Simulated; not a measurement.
Q: All-electron atom: Ra+ in [Rn] 7s0.5 7p0.5 (fractional occupations, a model configuration). Method: Dirac Kohn-Sham, PBEsol, spin-unpolarised, spherical densities, finite nucleus; open shells fill j = l - 1/2 first; Fermi nuclear charge, rms radius 5.7211 fm; computed with a radial shooting solver on a logarithmic mesh with Libxc functionals. Some entries of the table are withheld. Estimate them.

| orbital | occ. | eigenvalue (Ry) | <r> (bohr) | <1/r> (bohr^-1) |
|---|---|---|---|---|
| 1s1/2 | 2 | -7634.476 | 0.01457 | (1) |
| 2s1/2 | 2 | -1402.133 | 0.06048 | 28.41 |
| 2p1/2 | 2 | -1351.207 | 0.04922 | 28.38 |
| 2p3/2 | 4 | -1125.320 | 0.05890 | 21.64 |
| 3s1/2 | 2 | -348.0702 | 0.1573 | 10.38 |
| 3p1/2 | 2 | -324.7024 | 0.1481 | 10.30 |
| 3p3/2 | 4 | -273.2909 | 0.1656 | 8.521 |
| 3d3/2 | 4 | -235.2487 | 0.1432 | 8.425 |
| 3d5/2 | 6 | -224.5821 | 0.1484 | 8.051 |
| 4s1/2 | 2 | -85.68149 | 0.3439 | (2) |
| 4p1/2 | 2 | -75.26113 | 0.3430 | (3) |
| 4p3/2 | 4 | -62.16600 | 0.3787 | (4) |
| 4d3/2 | 4 | -45.27921 | 0.3780 | 3.533 |
| 4d5/2 | 6 | -42.84596 | 0.3889 | 3.402 |
| 4f5/2 | 6 | -20.73411 | 0.3851 | 3.112 |
| 4f7/2 | 8 | -20.12909 | 0.3907 | 3.062 |
| 5s1/2 | 2 | -18.17269 | (5) | 1.928 |
| 5p1/2 | 2 | -14.28779 | (6) | 1.814 |
| 5p3/2 | 4 | -11.40811 | (7) | 1.590 |
| 5d3/2 | 4 | -5.75630 | 0.9793 | 1.352 |
| 5d5/2 | 6 | -5.34768 | 1.010 | 1.304 |
| 6s1/2 | 2 | -3.00872 | 1.675 | (8) |
| 6p1/2 | 2 | -1.97776 | 1.905 | 0.6833 |
| 6p3/2 | 4 | -1.55698 | 2.152 | 0.5951 |
| 7s1/2 | 0.5 | -0.58587 | 4.293 | 0.2928 |
| 7p1/2 | 0.5 | -0.39650 | 5.258 | 0.2365 |
| 7p3/2 | 0 | -0.34867 | 5.794 | 0.2138 |

A: 
(1) 1s1/2 <1/r> (bohr^-1): 113.4
(2) 4s1/2 <1/r> (bohr^-1): 4.438
(3) 4p1/2 <1/r> (bohr^-1): 4.331
(4) 4p3/2 <1/r> (bohr^-1): 3.718
(5) 5s1/2 <r> (bohr): 0.7325
(6) 5p1/2 <r> (bohr): 0.7680
(7) 5p3/2 <r> (bohr): 0.8495
(8) 6s1/2 <1/r> (bohr^-1): 0.7856

The calculation behind this took 0.2 s on one thread (processor not recorded).
